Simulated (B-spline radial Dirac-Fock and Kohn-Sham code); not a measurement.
# How the binding energies of Lr³⁵⁺ add up

System: Lr³⁵⁺, [Xe] 4f14; nuclear rms radius 5.9465 fm (A = 266).

Input file task.json (cfg lists n, l and occupation; rrms is the nuclear radius in fm):

```json
{"items": [{
  "Z": 103,
  "q": 35,
  "cfg": [[1, 0, 2], [2, 0, 2], [2, 1, 6], [3, 0, 2], [3, 1, 6], [3, 2, 10], [4, 0, 2], [4, 1, 6], [4, 2, 10], [4, 3, 14], [5, 0, 2], [5, 1, 6]],
  "A": 266,
  "rrms": 5.9465,
  "do": ["binding"]
}]}
```

Launch: `python xray_run.py task.json out`

Level of theory: Dirac-Fock energy differences between relaxed states, corrected for Breit and QED terms; a radial atomic solver. Electron correlation is not included. Energies are counted from the vacuum level.

All terms are in eV, carry their sign (relaxation lowers the binding energy) and add up to the binding energy; ⟨r⟩ is the mean radius of the orbital in the initial state.

```
  subshell  −ε (Koopmans)  relaxation    Breit  self-energy  vacuum polarisation  binding energy  ⟨r⟩ (bohr)
    K (1s)       155321.7      -98.94  -719.77      -550.57               164.80        154117.2       0.011
   L1 (2s)        31468.6      -52.11   -95.69       -98.01                28.97         31251.8       0.047
L2 (2p1/2)        30490.5      -58.89  -158.37       -15.04                 5.21         30263.4       0.037
L3 (2p3/2)        23653.2      -50.10   -75.98        -9.11                -0.80         23517.2       0.049
   M1 (3s)         9135.6      -23.94   -20.37       -23.05                 6.93          9075.2       0.123
M2 (3p1/2)         8686.3      -25.79   -33.70        -4.18                 1.39          8624.0       0.115
M3 (3p3/2)         7046.5      -21.32   -15.33        -2.57                -0.26          7007.0       0.136
M4 (3d3/2)         6358.2      -25.18   -14.46         1.29                -0.29          6319.6       0.116
M5 (3d5/2)         6052.6      -23.79    -9.77         0.56                -0.27          6019.3       0.122
   N1 (4s)         3300.5       -6.42    -5.49        -6.48                 1.97          3284.1       0.264
N2 (4p1/2)         3088.3       -6.72    -8.96        -1.06                 0.38          3071.9       0.260
N3 (4p3/2)         2624.7       -4.93    -3.71        -0.64                -0.09          2615.4       0.297
N4 (4d3/2)         2292.7       -5.47    -3.15         0.41                -0.10          2284.4       0.290
N5 (4d5/2)         2210.5       -4.98    -1.93         0.21                -0.09          2203.8       0.300
N6 (4f5/2)         1779.6       -6.08    -0.85         0.40                -0.08          1772.9       0.279
N7 (4f7/2)         1756.2       -5.80    -0.28         0.32                -0.07          1750.4       0.284
   O1 (5s)         1526.7       -0.80    -1.82        -2.07                 0.63          1522.6       0.507
O2 (5p1/2)         1425.1       -0.86    -2.80        -0.32                 0.12          1421.3       0.514
O3 (5p3/2)         1276.9       -0.60    -1.18        -0.19                -0.03          1274.9       0.571
```

For the deepest level, K (1s), the Breit terms make up -0.467 % of the binding energy, QED -0.250 % and orbital relaxation -0.064 %.

Spin-orbit splittings: 2p 6746.2 eV, 3p 1617.0 eV, 3d 300.3 eV, 4p 456.6 eV, 4d 80.65 eV, 4f 22.56 eV, 5p 146.4 eV.

Going to the tabulated ground configuration of the next ion removes an electron from O3 (5p3/2), computed at 1274.9 eV. NIST lists 1280 ± 60 eV as the ionisation energy of this species (theoretical), +5.15 eV from the computed value, within the stated uncertainty.
